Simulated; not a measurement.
Two structures of C₂H₉NSi, closed shell, reached by relaxing down either side of one saddle point (PBE0-D4/def2-TZVP). Energies are electronic, without zero-point energy. Basis: def2-TZVPP and def2-QZVPP; cores frozen in the correlated methods. Extrapolation: Hartree–Fock as exp(−7.88 √X), correlation as X^−2.97. First:

```
13
angstrom
Si 0.3440 -0.1909 -0.2443
N 1.4133 0.9201 0.5352
H 1.0272 -1.1077 -1.2147
C -0.4387 -1.2524 1.0763
C -0.9144 0.8022 -1.2000
H 1.8264 1.6646 -0.0044
H 2.0794 0.5713 1.2067
H -1.0067 -0.6408 1.7816
H -1.1168 -1.9854 0.6315
H 0.3179 -1.8054 1.6396
H -1.4888 1.4488 -0.5321
H -0.4325 1.4334 -1.9516
H -1.6105 0.1422 -1.7240
```

Second:

```csv
atom,x (Å),y (Å),z (Å)
Si1,0.1902,-0.8616,-0.6716
N2,1.5759,0.4236,0.0770
H3,2.0668,0.8821,-0.6834
C4,-0.5669,-1.1279,1.0754
C5,-0.9188,0.6010,-1.2434
H6,1.1586,1.1387,0.6712
H7,2.2611,-0.0891,0.6223
H8,-0.7922,-0.1992,1.6181
H9,-1.5151,-1.6642,0.9577
H10,0.0626,-1.7593,1.7107
H11,-1.1095,1.3556,-0.4674
H12,-0.5197,1.1051,-2.1295
H13,-1.8933,0.1953,-1.5371
```

Question: Which bonds change from the first to the second?

Answer: C₂H₉NSi (C[SiH](C)N) → C₂H₆Si (C[Si]C) + NH₃ (still joined by a long Si–N bond); bonds formed: N2–H3; bonds broken: Si1–H3; bonds weakened to dative contacts: Si1–N2.

Question: Give the saddle point's structure and its height above each. (Judge from chemistry; the value comes from the calculation.)

Answer: Computed: 324.0 kJ/mol above the first and 135.2 kJ/mol above the second (CCSD(T) at an estimated basis limit (MP2 extrapolated from triple and quadruple zeta, plus CCSD(T) − MP2 in triple zeta)).
```xyz
13
angstrom
Si 0.2594 -0.5467 -0.4453
N 1.5981 0.6588 0.1738
H 1.8155 -0.1995 -0.8334
C -0.5778 -1.2668 1.0826
C -0.9428 0.6994 -1.1871
H 1.5036 1.6692 0.1326
H 2.2117 0.3656 0.9221
H -0.9446 -0.4585 1.7259
H -1.4317 -1.8870 0.7927
H 0.1023 -1.8950 1.6618
H -1.2970 1.4027 -0.4236
H -0.4804 1.2670 -1.9982
H -1.8163 0.1908 -1.6039
```

No T1 diagnostic of these runs exceeds 0.012. The restricted Hartree–Fock reference is unstable towards an unrestricted one at one or more of these structures.

Losses and insertions of silylenes and their heavier kin drive the gas-phase chemistry of silicon and germanium vapour deposition.

For scale, one of the runs: CCSD(T)/def2-TZVPP, 261 basis functions (an equivalent command: `dft run in.yaml --threads 4`). Time: 65 s of wall clock on 4 CPU threads; the host was shared. Peak host memory: 6.2 GiB.
